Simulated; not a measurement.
CH$_{5}$FGa$_{2}$, SMILES `[F][GaH][CH2][GaH2]`. The species carries charge 0 and has multiplicity 1.

```xyz
9

F    -1.2326   -1.2246    0.1540
Ga   -1.4241    0.5998   -0.1249
C     0.4689    0.9429   -0.1285
Ga    0.9469   -0.9958    0.1716
H    -2.9255    0.9716   -0.2195
H     0.8013    1.3643   -1.0798
H     0.7572    1.6243    0.6751
H     1.3360   -1.8446   -1.0899
H     1.2719   -1.4379    1.6420
```

(1) What are the harmonic wavenumbers in cm⁻¹ at PBE0-D4/def2-TZVP (finite differences of forces, unscaled)? (An estimate is asked.)

(2) Is this a minimum?

(3) Give the ideal-gas thermochemistry at 298.15 K and 1 bar (rigid rotor, harmonic oscillator; point group Cs, symmetry number 1).

(4) And at 400, 500, 600, 800 and 1000 K?

Results:

(1) The program gave: 63, 174, 231, 366, 411, 423, 505, 533, 612, 619, 644, 685, 742, 852, 882, 1372, 1963, 1963, 2036, 3082, 3145.

(2) Yes, all 21 modes are real.

(3) Zero-point energy 127.4 kJ/mol; H(298) − E = 148.0 kJ/mol; entropy 350.5 J/(mol·K), of which translation 173.3, rotation 114.9, vibration 62.4; G(298) − E = 43.5 kJ/mol. Modes under 100 cm⁻¹ are hindered rotations or soft bends, so the harmonic entropy is rough.

(4) 
```csv
T (K),H − E (kJ/mol),S (J/mol/K),G − E (kJ/mol)
400,160.2,385.5,6.0
500,173.6,415.4,-34.1
600,188.2,442.0,-77.0
800,219.7,487.3,-170.1
1000,253.7,525.1,-271.4
```

Wall times of runs on this molecule (9 atoms): PBE0-D4/def2-TZVP relaxation, 33 s; PBE0-D4/def2-TZVP vibrational analysis, 2.3 min. They ran on 4 threads of Arm Neoverse V1. The hosts were shared, so the times are rough. The program was a development build.
